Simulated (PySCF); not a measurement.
Unrelated species, one level of theory. Computed with TDDFT PBE0/def2-SVPD, vertical, gas phase, core orbitals frozen in the response in PySCF. Geometries: GFN2-xTB; one conformer of each isolated species. Triplets are in the Tamm–Dancoff approximation.

Question: Rank by computed HOMO–LUMO gap, lowest first.
A. `N#CC[Si](O)(O)OC=O`
B. `F[Si](F)(F)OC([SiH3])[SiH3]`
C. `NCC[SiH2]N[SiH2]F`
D. `F[C@@H]1C[SiH2][C@H]([SiH3])C1`
E. `C[C@H]1OCC=C1`

Answer: C (6.83 eV), E (7.03 eV), B (8.04 eV), A (8.21 eV), D (8.36 eV).

| SMILES | gap (eV) | first f ≥ 0.01 (nm) | HOMO (eV) | LUMO (eV) | f (S1) | S1 mainly |
| --- | --- | --- | --- | --- | --- | --- |
| NCC[SiH2]N[SiH2]F | 6.83 | 211 | -7.08 | -0.26 | 0.010 | H→L (54%) |
| C[C@@H]1C=CCO1 | 7.03 | 209 | -6.81 | 0.22 | 0.087 | H→L (92%) |
| F[Si](F)(F)OC([SiH3])[SiH3] | 8.04 | 183 | -8.43 | -0.39 | 0.021 | H→L (95%) |
| N#CC[Si](O)(O)OC=O | 8.21 | 163 | -8.97 | -0.75 | 0.001 | H→L (87%) |
| F[C@@H]1C[SiH2][C@H]([SiH3])C1 | 8.36 | 172 | -8.23 | 0.13 | 0.026 | H→L (96%) |

H and L stand for HOMO and LUMO.

Without π bonds the low states are Rydberg-like; a valence basis with one diffuse set may place them up to an eV too high.

Timing: 5 timed runs behind this (TDDFT PBE0/def2-SVPD; inputs of 14 to 18 atoms) took 10 s to 1.7 min of wall time each (median 96 s), on one thread of AMD EPYC 9R45 or Arm Neoverse N1. The hosts were shared, so the times are rough.
